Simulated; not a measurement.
Polarisabilities and homonuclear dispersion coefficients (atomic units). Method: scalar-relativistic Kohn-Sham, LB94 model potential, spin-unpolarised, spherical densities, finite nucleus; Fermi nuclear charge, rms radius of each element as measured or else 0.836 A^(1/3) + 0.57 fm; computed with a radial shooting solver on a logarithmic mesh with Libxc functionals. Response by self-consistent Sternheimer equations with the Hartree and adiabatic LDA kernel, the relativistic mass of each level held fixed and spin-orbit coupling left out. For heavy and open-shell atoms this level of theory can miss by tens of per cent. "Uncoupled" leaves out the induced potential. Quadrupole and octupole values are given only where no p, d or f shell is open.

species      configuration  alpha1 (bohr^3)  alpha1, uncoupled     C6  recommended alpha1
La+               [Xe] 5d2            35.10              45.93  282.4                   -
S             [Ne] 3s2 3p4            20.06              30.57  137.3        19.4 +/- 0.1
Pa2+          [Rn] 5f2 6d1            19.59              31.74  152.1                   -
Ir+      [Xe] 4f14 5d7 6s1            20.97              37.86  164.9                   -
W2+          [Xe] 4f14 5d4            11.85              17.77  70.84                   -
Br+      [Ar] 3d10 4s2 4p4            12.15              18.82  74.39                   -

Recommended values: Schwerdtfeger and Nagle, table of static dipole polarisabilities (2023 update), measured or computed.

Beside tabulated values, note that spin-unpolarised runs miss the spin-polarisation part of the exchange energy of open shells.

Cost: 6 timed runs behind this took 0.2 to 0.87 s of wall time each (median 0.58 s), on one thread (processor not recorded).
